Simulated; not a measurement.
Calculated with an electronic-structure code (gas phase, PBE0-D4/def2-TZVP geometries, no zero-point term in ΔE). CCSD(T)/CBS is the MP2 limit (def2-TZVPP, def2-QZVPP) plus CCSD(T) − MP2 in def2-TZVPP, frozen cores. This one scheme is used for every species. Functionals use def2-TZVPP. HSE06 is defined as in plane-wave codes. For Ga outer-core shells are correlated without core-valence functions, which leaves a few kJ/mol of doubt a bond. Scalar relativity is left out up to krypton. One conformer a species, not always the lowest. Close contacts that the SMILES don't draw, and that count in the energies: Ga···O 2.21 Å in `OC[CH2][GaH2]`.

Reaction (formal exchange of groups at a Ga–N bond): `B[NH][GaH2]` + ethanol → `OC[CH2][GaH2]` + `BN`

Is it downhill or uphill in electronic energy at CCSD(T)/CBS, and by how much? (Estimate.)

Computed: Uphill: ΔE = +0.31 eV.

What do these levels give: PBE-QIDH, PBE0, r2SCANh, HSE06, MP2/def2-TZVPP, SCS-MP2/def2-TZVPP? (An estimate is asked.)

The calculation gave: PBE-QIDH 0.30, PBE0 0.30, r2SCANh 0.29, HSE06 0.31, MP2/def2-TZVPP 0.31, SCS-MP2/def2-TZVPP 0.35 eV.

Largest T1 diagnostic among the species: 0.013.

In def2-TZVPP, CCSD(T) changes the Hartree–Fock value by −0.21 eV (the triples alone add −0.03 eV) and MP2 changes it by −0.21 eV. The D4 term adds −0.05 eV with B3LYP and −0.02 eV with PBE0; it sums over pairs of atoms, weighted by their polarisabilities, and B3LYP, whose exchange is more repulsive, gets the larger term.

B3LYP here is the variant with VWN-RPA as its local correlation; programs differ in this.

Wall-clock times of runs on species here (6 to 11 atoms): PBE0-D4/def2-TZVPP single point (4 runs), 0.65 to 2.8 s each on 2 to 4 threads; CCSD(T)/def2-QZVPP single point, 18 s on 2 threads; PBE0-D4/def2-TZVP relaxation (4 runs), 3.3 to 27 s each on 2 to 4 threads; PBE0-D4/def2-TZVP vibrational analysis (4 runs), 9 s to 1.8 min each on 2 to 4 threads. They ran on Arm Neoverse V1 or Intel Xeon Platinum 8488C (where recorded). Some hosts were shared, and the program was a development build.
